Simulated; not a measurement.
Kinetic energies: the exact non-interacting value of the Kohn-Sham orbitals and orbital-free approximations, as 100 (|E| - |E exact|)/|E exact|, negative where the magnitude is too small. Species: Br2+ [Ar] 3d10 4s2 4p3; B4+ 1s1; No [Rn] 5f14 7s2. Calculated with a radial shooting solver on a logarithmic mesh with Libxc functionals: non-relativistic Kohn-Sham, exchange-only PBE, spin-polarised, spherical densities, point nucleus. Every spin shell is full or empty, so the densities are truly spherical. Functionals are evaluated on that one density, not self-consistently.

| functional | Br2+ | B4+ | No |
|---|---|---|---|
| exact (hartree) | 2570.96 | 12.4680 | 32788.0 |
| Thomas-Fermi | -5.95 | -8.39 | -4.26 |
| von Weizsacker | -53.15 | 0.00 | -67.39 |
| LC94 | +0.02 | +2.23 | +0.04 |
| APBEK | +0.10 | +2.07 | +0.06 |
| Perdew 92 | -0.73 | +2.75 | -0.63 |
| Thakkar | -0.49 | +2.42 | -0.84 |
| Pearson | -1.10 | -2.35 | -0.76 |
| DePristo-Kress | -0.09 | +2.87 | -0.20 |

Timing: 3 timed runs behind this took 0.05 to 0.32 s of wall time each, on one thread (processor not recorded).
